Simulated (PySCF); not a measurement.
Two species compared at the same levels of theory.

First species: C3H7FOS.
InChI=1S/C3H7FOS/c1-3(4)6(2)5/h3H,1-2H3/t3-,6+/m0/s1

Second species: C₅H₈P₂Si.
SMILES: `Cc1pccpc1[SiH3]`

Levels: B3LYP/def2-SVPD for dipole moment, HOMO energy, LUMO energy, HOMO–LUMO gap, static isotropic polarisability and electronic spatial extent ⟨r²⟩ about the centre of nuclear charge; TDDFT B3LYP/def2-SVPD for lowest singlet excitation; TDA B3LYP/def2-SVPD for lowest triplet excitation (Tamm–Dancoff); GFN2-xTB for rotational constant A and rotational constant C. Geometries: GFN2-xTB. Each structure is a single optimised conformer of the isolated species, non-relativistic unless stated. Electronic properties by PySCF.

The conformers computed, where there is a choice (atom-mapped SMILES and torsion angles):
- `[CH3:1][C@@H:2]([F:3])[S@@:4]([CH3:5])=[O:6]`: C1–C2–S4–C5 -67°

Values for the first species:

- Dipole moment: 2.23 D
- HOMO energy: -6.78 eV
- LUMO energy: -0.07 eV
- HOMO–LUMO gap: 6.71 eV
- Lowest singlet excitation: 5.57 eV
- Lowest triplet excitation (Tamm–Dancoff): 4.85 eV
- Static isotropic polarisability: 64.5 au
- Electronic spatial extent ⟨r²⟩ about the centre of nuclear charge: 692 bohr²
- Rotational constant A: 3.960 GHz
- Rotational constant C: 2.003 GHz

(1) Estimate the same properties for the second species, and the change in each.

## Answers

(1) 
```
                                                         property      first      second  second less first
                                                    dipole moment     2.23 D      0.46 D            -1.77 D
                                                      HOMO energy   -6.78 eV    -6.72 eV           +0.06 eV
                                                      LUMO energy   -0.07 eV    -2.46 eV           -2.39 eV
                                                    HOMO–LUMO gap    6.71 eV     4.26 eV           -2.45 eV
                                        lowest singlet excitation    5.57 eV     4.11 eV           -1.46 eV
                         lowest triplet excitation (Tamm–Dancoff)    4.85 eV     2.49 eV           -2.36 eV
                                  static isotropic polarisability    64.5 au    137.3 au           +72.8 au
electronic spatial extent ⟨r²⟩ about the centre of nuclear charge  692 bohr²  1616 bohr²         +924 bohr²
                                            rotational constant A  3.960 GHz   1.737 GHz         -2.223 GHz
                                            rotational constant C  2.003 GHz   0.688 GHz         -1.315 GHz
```

On the first: No computed singlet falls in the visible range (750 to 380 nm, 1.65 to 3.26 eV); S1 lies 2.31 eV above its blue end. The dipole equals about 7.4 × 10⁻³⁰ C·m (1 D = 3.33564 × 10⁻³⁰ C·m).

On the second: The polarisability is 20.35 Å³ as a volume (1 au = 0.148185 Å³), or 1.67 au for each of the 82 electrons. No computed singlet falls in the visible range (750 to 380 nm, 1.65 to 3.26 eV); S1 lies 0.85 eV above its blue end.

Time and hardware: of two timed runs behind this (TDDFT B3LYP/def2-SVPD; inputs of 13 to 16 atoms), the shorter took 25 s of wall time and the longer 2.5 min, on one thread (processor not recorded).
